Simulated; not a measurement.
Sg3+, configuration [Hg] 5f14 6p5.5 6d3.5 (fractional occupations, a model configuration). All-electron calculation, scalar-relativistic Kohn-Sham, LDA (Slater exchange, Perdew-Wang correlation), spin-unpolarised, spherical densities, finite nucleus; Fermi nuclear charge, rms radius 5.97 fm (estimated from 0.836 A^(1/3) + 0.57 fm). Program: a radial shooting solver on a logarithmic mesh with Libxc functionals.

Local quantities along the radius. ELF = 1/(1 + alpha^2) is the electron localisation function; alpha = (tau - tau_W)/tau_unif compares the Pauli kinetic energy density with that of the uniform gas. tau is taken from the large components.

```
   r/bohr * ELF (the largest magnitude, 1, reaches the edge; | marks zero)
 0.001004 |                                                      *
 0.001169 |                                                      *
 0.001361 |                                                      *
 0.001584 |                                                      *
 0.001845 |                                                      *
 0.002147 |                                                      *
   0.0025 |                                                      *
 0.002887 |                                                      *
 0.003361 |                                                      *
 0.003913 |                                                      *
 0.004555 |                                                     *
 0.005303 |                                                     *
 0.006173 |                                                   *
 0.007187 |                                                *
 0.008367 |                                           *
 0.009662 |                                   *
  0.01125 |                          *
   0.0131 |                    *
  0.01524 |                 *
  0.01775 |                    *
  0.02066 |                          *
  0.02405 |                                 *
    0.028 |                                      *
  0.03234 |                                        *
  0.03765 |                                       *
  0.04383 |                                *
  0.05102 |                       *
   0.0594 |                  *
  0.06915 |                     *
   0.0805 |                             *
  0.09371 |                                    *
   0.1082 |                                     *
    0.126 |                               *
   0.1467 |                    *
   0.1708 |                  *
   0.1988 |                           *
   0.2314 |                                    *
   0.2694 |                                      *
   0.3136 |                               *
   0.3622 |                   *
   0.4217 |                *
   0.4909 |                          *
   0.5715 |                                  *
   0.6653 |                                 *
   0.7745 |                             *
   0.9017 |                         *
     1.05 |                        *
    1.212 |                          *
    1.411 |                           *
    1.643 |                        *
    1.913 |                 *
    2.227 |          *
    2.592 |     *
    3.018 |  *
    3.513 |*
    4.057 *
    4.723 *
    5.499 *
    6.401 *
```

On this mesh the ELF has minima near r = 0.015, 0.059, 0.17, 0.42 bohr, which separate the shells, and maxima near 0.032 (0.75), 0.11 (0.69), 0.27 (0.70), 0.57 (0.64), 1.4 (0.50).

Self-consistent cycle (total energy in hartree, residual of the potential): 1: -40398.36396, 3e+01; 2: -40430.02336, 2e+01; 3: -40433.72822, 2e+00; 4: -40432.46862, 1e+00; 5: -40432.65127, 2e-01; 6: -40432.65564, 4e-02; 7: -40432.65689, 2e-02; 8: -40432.65697, 2e-03; 9: -40432.65698, 3e-04; 10: -40432.65699, 9e-05; 11: -40432.65699, 9e-06; 12: -40432.65699, 1e-06; 13: -40432.65699, 7e-08; 14: -40432.65699, 1e-08.

Cost: the run behind this took 0.17 s of wall time on one thread (processor not recorded).
